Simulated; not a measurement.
Consider the redistribution: `C[SiH2]C` + `OB[NH][GaH2]` → `C[SiH](C)[NH][GaH2]` + `BO`.

Program: an electronic-structure code. Geometries: PBE0-D4/def2-TZVP. ΔE: electronic, gas phase. CCSD(T)/CBS is the MP2 limit (def2-TZVPP, def2-QZVPP) plus CCSD(T) − MP2 in def2-TZVPP, frozen cores. This one scheme is used for every species. Functionals use def2-TZVPP. B3LYP here is the variant with VWN-RPA as its local correlation; programs differ in this. For Ga outer-core shells are correlated without core-valence functions, which leaves a few kJ/mol of doubt a bond. Scalar relativity is left out up to krypton. One conformer a species, not always the lowest. Close contacts that the SMILES don't draw, and that count in the energies: Ga···O 2.21 Å in `OB[NH][GaH2]`.

`C[SiH2]C`:

Z-matrix (Å, degrees):
```
C
Si 1 1.872
H 1 1.093 2 110.9
H 1 1.092 2 111.0 3 120.0
H 1 1.093 2 110.9 3 -120.0
C 2 1.872 1 111.5 3 60.0
H 2 1.491 1 109.5 3 -178.7
H 2 1.491 1 109.5 3 -61.3
H 6 1.092 2 111.0 1 -180.0
H 6 1.093 2 110.9 1 -60.0
H 6 1.093 2 110.9 1 60.0
```

`OB[NH][GaH2]`:

```xyz
9

O    -0.350    1.062    0.512
B    -0.397   -0.248    1.062
N     0.102   -1.115    0.118
Ga    0.509    0.114   -1.294
H    -0.657    1.812    1.019
H    -0.819   -0.434    2.166
H     0.191   -2.107    0.228
H    -0.564    0.287   -2.422
H     1.985    0.630   -1.389
```

`C[SiH](C)[NH][GaH2]`:

Z-matrix (Å, degrees):
```
C
Si 1 1.870
H 1 1.094 2 110.9
H 1 1.093 2 111.1 3 119.7
H 1 1.093 2 111.0 3 -120.3
C 2 1.866 1 110.6 3 61.2
N 2 1.732 1 111.0 3 -177.0
H 2 1.496 1 107.3 3 -57.2
H 6 1.093 2 111.6 1 61.1
H 6 1.092 2 111.9 1 -177.7
H 6 1.093 2 109.5 1 -58.2
Ga 7 1.830 2 131.6 1 -122.0
H 7 1.012 2 114.8 1 58.9
H 12 1.560 7 118.2 2 0.6
H 12 1.564 7 116.1 2 -179.7
```

`BO`:

Cartesian coordinates in Å:
```
B -0.020 0.260 0.331
O 0.580 -0.510 -0.599
H 0.694 0.817 1.112
H -1.217 0.367 0.358
H -0.037 -0.934 -1.201
```

```tsv
level	ΔE (kJ/mol)	difference from CCSD(T)/CBS
revPBE-D4	34.9	-1.7
BHLYP-D4	37.3	0.7
CAM-B3LYP-D4	39.7	3.1
B2PLYP	39.9	3.3
B3LYP	41.6	5.0
r2SCANh	47.1	10.5
CCSD/def2-SVP	57.3	20.7
HF/def2-TZVPP	42.7	6.1
HF/def2-QZVPP	41.2	4.6
HF/CBS(def2)	41.0	4.4
CCSD(T)/CBS	36.6	0
```

Largest T1 diagnostic among the species: 0.014.

At CCSD(T), def2-SVP lies +20.4 kJ/mol from the extrapolated value and def2-TZVPP +4.4 kJ/mol. From BLYP to BHLYP (50 % exact exchange), in def2-TZVPP and without D4, ΔE moves by +6.6 kJ/mol. Leaving LDA and LC-ωPBE aside and taking each functional with its dispersion term where it has one, the values, not all of them listed here, spread over 16.7 kJ/mol, from BLYP-D4 to r2SCAN0-D4. LDA lies +12.5 kJ/mol from PBE without D4.

CCSD(T)/CBS has its own doubt, a few kJ/mol and more with outer-core shells, so smaller differences from it don't rank the levels.

Wall-clock times of runs on species here (5 to 15 atoms): revPBE-D4/def2-TZVPP single point (4 runs), 0.55 to 8 s each on 2 threads, plus one NVIDIA H100 GPU for one of the runs; CAM-B3LYP-D4/def2-TZVPP single point (4 runs), 0.75 to 8 s each on 2 threads, plus one NVIDIA H100 GPU for one of the runs; LC-wPBE/def2-TZVPP single point (2 runs), 3.2 to 8.5 s each on 2 threads, plus one NVIDIA H100 GPU for one of the runs; PBE0-D4/def2-TZVP vibrational analysis (4 runs), 13 s to 4.5 min each on 2 threads, plus one NVIDIA H100 GPU for one of the runs. They ran on AMD EPYC 7R13 or Arm Neoverse V2 (where recorded). Some hosts and some GPUs were shared, so the times are rough. The program was a development build.
